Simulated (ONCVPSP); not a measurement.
Configuration tests for uranium (U) (ONCV)

* Element: uranium
* Generator: ONCVPSP 4.0.1
* Type: optimised norm-conserving Vanderbilt (ONCV)
* Functional: PBE
* Relativity: scalar-relativistic
* Frozen core: [Xe] 4f14 5d10
* Valence charge: 14
* Reference configuration: 5f3 6s2 6p6 6d1 (charge +2)
* Partial waves: 6s: rc 1.95 bohr, ncon 3, nbas 7, qcut 4.9 1/bohr, 2 projectors, debl 3.7 Ha; 6p: rc 2.35 bohr, ncon 3, nbas 7, qcut 5.9 1/bohr, 1 projector; 6d: rc 3.10 bohr, ncon 4, nbas 8, qcut 6 1/bohr, 3 projectors, debl 1.3 Ha; 5f: rc 1.60 bohr, ncon 4, nbas 9, qcut 12.8 1/bohr, 2 projectors, debl 1.7 Ha
* Local potential: polynomial inside 1.55 bohr (lpopt 1, dvloc0 0 Ha)
* Core correction: none

Energies are relative to the spin-unpolarised reference configuration 5f3 6s2 6p6 6d1; without spin polarisation the order of configurations can differ from experiment.

| valence configuration | charge | ΔE all-electron (eV) | error AE − PS (meV) |
| --- | --- | --- | --- |
| 5f3 6s2 6p6 6d1 7s1 | +1 | -12.048 | +15 |
| 5f3 6s2 6p6 6d0 | +3 | 18.146 | -12 |

What are ΔE and the potential's error for 5f4 6s2 6p6 6d0 7s1?

ΔE = -12.655 eV all-electron; the error (AE − PS) is -38 meV.

What are ΔE and the potential's error for 5f3 6s2 6p6 6d1 7s2?

ΔE = -18.754 eV all-electron; the error (AE − PS) is +24 meV.

Levels in the configuration 5f3 6s2 6p6 6d1 7s2:

```json
{"level": "5f", "all-electron (eV)": "-3.342", "pseudo (eV)": "-3.321"}
{"level": "6s", "all-electron (eV)": "-47.859", "pseudo (eV)": "-47.841"}
{"level": "6p", "all-electron (eV)": "-23.239", "pseudo (eV)": "-23.239"}
{"level": "6d", "all-electron (eV)": "-2.326", "pseudo (eV)": "-2.327"}
{"level": "7s", "all-electron (eV)": "-4.234", "pseudo (eV)": "-4.237"}
```

Note: no bound ghost flagged; GHOST(+) flagged for s at 67.7 eV.

The ONCVPSP run behind this took 5 s of wall time on one thread (processor not recorded).
